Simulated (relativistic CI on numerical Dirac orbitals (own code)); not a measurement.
Level scheme of U63+

Method of calculation: Dirac-Coulomb-Breit CI, separate exchange-only KLI orbitals for each configuration, QED by a radiative potential, unscaled Slater integrals (own radial code, finite nucleus).

Configuration list (outside the closed core [Ar]): 3d10 4s, 3d10 4p, 3d10 4d, 3d10 4f, 3d10 5s, 3d10 5p, 3d10 5d, 3d10 5f, 3d10 5g, 3d9 4p2, 3d9 4s2, 3d10 6s, 3d8 4s 4p2, 3d10 6p, 3d9 4p 4d, 3d10 6d. Levels of other configurations are missing.

The lowest level is 3d10 4s 2S_1/2, with 100 % of that term; Hund's rules for 3d10 4s give 2S with J = 1/2, in agreement.

| No. | Configuration | Term | J | E (Ry) | % | Next component (%) | Landé g |
| --- | --- | --- | --- | --- | --- | --- | --- |
| 1 | 3d10 4s | 2S | 1/2 | 0.000 | 100 |  | 1.989 |
| 2 | 3d10 4p | 2P° | 1/2 | 10.757 | 100 |  | 0.653 |
| 3 | 3d10 4p | 2P° | 3/2 | 34.501 | 100 |  | 1.325 |
| 4 | 3d10 4d | 2D | 3/2 | 50.086 | 100 |  | 0.790 |
| 5 | 3d10 4d | 2D | 5/2 | 54.956 | 100 |  | 1.192 |
| 6 | 3d10 4f | 2F° | 5/2 | 71.278 | 100 |  | 0.849 |
| 7 | 3d10 4f | 2F° | 7/2 | 72.728 | 100 |  | 1.135 |
| 8 | 3d10 5s | 2S | 1/2 | 134.219 | 100 |  | 1.994 |
| 9 | 3d10 5p | 2P° | 1/2 | 139.489 | 100 |  | 0.658 |
| 10 | 3d10 5p | 2P° | 3/2 | 150.797 | 100 |  | 1.328 |
| 11 | 3d10 5d | 2D | 3/2 | 158.325 | 100 |  | 0.794 |
| 12 | 3d10 5d | 2D | 5/2 | 160.715 | 100 |  | 1.195 |
| 13 | 3d10 5f | 2F° | 5/2 | 168.029 | 100 |  | 0.852 |
| 14 | 3d10 5f | 2F° | 7/2 | 168.840 | 100 |  | 1.138 |
| 15 | 3d10 5g | 2G | 7/2 | 172.837 | 100 |  | 0.884 |
| 16 | 3d10 5g | 2G | 9/2 | 173.195 | 100 |  | 1.107 |
| 17 | 3d9 4s2 | 2D | 5/2 | 196.333 | 100 |  | 1.182 |
| 18 | 3d10 6s | 2S | 1/2 | 201.723 | 100 |  | 1.997 |
| 19 | 3d10 6p | 2P° | 1/2 | 204.664 | 100 |  | 0.661 |
| 20 | 3d9 4s2 | 2D | 3/2 | 210.168 | 100 |  | 0.780 |
| 21 | 3d10 6p | 2P° | 3/2 | 210.932 | 100 |  | 1.330 |
| 22 | 3d10 6d | 2D | 3/2 | 215.131 | 100 |  | 0.796 |
| 23 | 3d10 6d | 2D | 5/2 | 216.484 | 100 |  | 1.197 |
| 24 | 3d9 4p2(1S) | 2D | 5/2 | 217.866 | 37 | 18 4D | 1.183 |
| 25 | 3d9 4p2(1S) | 2D | 3/2 | 231.829 | 42 | 32 4F | 0.779 |
| 26 | 3d9 4p2(3P) | 4D | 7/2 | 240.939 | 46 | 40 4F | 1.297 |
| 27 | 3d9 4p2(3P) | 2D | 3/2 | 241.228 | 33 | 25 4D | 1.141 |
| 28 | 3d9 4p2(3P) | 2F | 5/2 | 241.311 | 45 | 28 4P | 1.151 |
| 29 | 3d9 4p2(1D) | 2G | 9/2 | 241.429 | 66 | 34 4F | 1.173 |
| 30 | 3d9 4p2(1D) | 2P | 3/2 | 241.668 | 51 | 40 2D | 1.104 |
| 31 | 3d9 4p2(1D) | 2D | 5/2 | 241.720 | 61 | 24 4P | 1.243 |
| 32 | 3d9 4p2(1D) | 2P | 1/2 | 241.725 | 51 | 42 2S | 1.241 |
| 33 | 3d9 4p2(1D) | 2F | 7/2 | 241.871 | 71 | 13 4F | 1.151 |
| 34 | 3d9 4p2(3P) | 4D | 1/2 | 254.604 | 80 | 15 2P | 0.169 |
| 35 | 3d9 4p2(3P) | 4F | 3/2 | 255.009 | 43 | 25 4D | 0.859 |
| 36 | 3d9 4p2(3P) | 4F | 5/2 | 255.072 | 55 | 22 2D | 1.041 |
| 37 | 3d9 4p 4d | 4P° | 1/2 | 255.256 | 59 | 19 4D° | 1.835 |
| 38 | 3d9 4p2(1D) | 2G | 7/2 | 255.309 | 60 | 24 2F | 0.998 |
| 39 | 3d9 4p2(1D) | 2P | 1/2 | 255.516 | 43 | 34 4P | 1.642 |
| 40 | 3d9 4p 4d | 4D° | 3/2 | 255.530 | 36 | 21 4P° | 1.154 |
| 41 | 3d9 4p 4d | 2H° | 9/2 | 255.637 | 40 | 27 4H° | 0.988 |
| 42 | 3d9 4p2(1D) | 2F | 5/2 | 255.718 | 52 | 25 2D | 1.047 |
| 43 | 3d9 4p2(1D) | 2D | 3/2 | 255.785 | 42 | 27 2P | 1.182 |
| 44 | 3d9 4p 4d | 4F° | 5/2 | 255.867 | 32 | 19 2D° | 1.047 |
| 45 | 3d9 4p 4d | 4G° | 7/2 | 255.934 | 28 | 24 2G° | 1.012 |

Energies count from the lowest computed level; ° marks odd parity. Percentages are summed over parent terms; the parents shown are those of the largest component, closed shells are left out there.

The mean weight of the leading LS term, summed over parents, in these 45 levels is 75 %, and that of the leading jj configuration (from the same eigenvectors) 100 %, so the LS labels are nominal.

At this charge energies of transitions that change n are usually good to better than 1 %, and those within a shell (Δn = 0) to a few per cent.

LS names give the leading component of a level, which can be under half, so a name can repeat, a term be missing and a line seem to break the LS rules.

Time and hardware: the run behind this took 0.89 s of wall time on one thread (processor not recorded).
